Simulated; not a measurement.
Reaction (formal exchange of groups at the Al–C bond): `O=C/C=[CH]/[AlH2]` + `O[SiH]([SiH3])O[SiH3]` → `[AlH2][SiH]([SiH3])O[SiH3]` + `O=C/C=C\O`

Program: an electronic-structure code. Geometries: PBE0-D4/def2-TZVP. ΔE: electronic, gas phase. CCSD(T)/CBS is the MP2 limit (def2-TZVPP, def2-QZVPP) plus CCSD(T) − MP2 in def2-TZVPP, frozen cores. Double bonds are as drawn, so ΔE can hold a change between cis and trans. DFT in def2-TZVPP. Each species was taken in one conformer, which may not be the lowest.

```tsv
level	ΔE (eV)
PBE-QIDH	1.18
PBE	0.80
BHLYP	1.37
RPA@PBE/def2-TZVPP	1.28
```

What does CCSD(T)/CBS give? (Best estimate.)

The calculation gave: +1.38 eV. The listed levels differ from it by -0.20, -0.58, -0.01, -0.10 eV.

What do rigid-rotor, harmonic-oscillator terms from PBE0-D4/def2-TZVP frequencies (298.15 K, 1 bar) make of the CCSD(T)/CBS value? (Estimate.)

The program gave: ΔZPE = +0.05 eV, ΔH = +1.41 eV, ΔS = -12 J/(mol·K), ΔG = +1.44 eV. Modes under 50 cm⁻¹ make the entropy rough.

Largest T1 diagnostic among the species: 0.018.

From r2SCAN to r2SCAN0 (25 % exact exchange), in def2-TZVPP and without D4, ΔE moves by +0.10 eV. In def2-TZVPP, CCSD(T) changes the Hartree–Fock value by −0.28 eV (the triples alone add −0.08 eV) and MP2 changes it by −0.20 eV.

CCSD(T)/CBS has its own doubt, a few kJ/mol and more with outer-core shells, so smaller differences from it don't rank the levels.

Wall times of runs on species here (9 to 14 atoms): PBE0-D4/def2-TZVPP single point (4 runs), 2.3 to 10 s each on 2 to 4 threads; CCSD(T)/def2-TZVPP single point (4 runs), 7 s to 6.6 min each on 2 to 4 threads, plus one NVIDIA H100 GPU for one of the runs. They ran on AMD EPYC 7B13 or Intel Xeon 6975P-C (where recorded). Some hosts and some GPUs were shared with other jobs. The program was a development build.
